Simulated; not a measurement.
Consider the redistribution: `N[SiH2][CH2][GeH3]` + `C[SiH](N)Cl` → `C[SiH](N)[SiH2]N` + `Cl[CH2][GeH3]`.

Gas-phase electronic energies from the program, PBE0-D4/def2-TZVP geometries. CCSD(T)/CBS is the MP2 limit (def2-TZVPP, def2-QZVPP) plus CCSD(T) − MP2 in def2-TZVPP, frozen cores. For Ge outer-core shells are correlated without core-valence functions, which leaves a few kJ/mol of doubt a bond. Scalar relativity is left out up to krypton. Each species was taken in one conformer, which may not be the lowest.

```
             species  CCSD(T)/CBS(def2) energy (Eh)
`N[SiH2][CH2][GeH3]`                    -2463.39234
       `C[SiH](N)Cl`                     -845.32705
  `C[SiH](N)[SiH2]N`                     -731.70077
     `Cl[CH2][GeH3]`                    -2576.93687
```

Q: Work out ΔE.

A: ΔE = (-731.70077) + (-2576.93687) − (-2463.39234) − (-845.32705) = 0.08175 Eh = +51.3 kcal/mol.

Largest T1 diagnostic among the species: 0.011.

From PBE to PBE0 (25 % exact exchange), in def2-TZVPP and without D4, ΔE moves by +2.5 kcal/mol.

Wall times of runs on species here: PBE0-D4/def2-TZVP vibrational analysis (2 runs), 95 to 99 s each. They ran on 2 threads of AMD EPYC 7R13 or Arm Neoverse V1, plus one NVIDIA H100 GPU for one of the runs. Shared hosts and GPUs; development build.
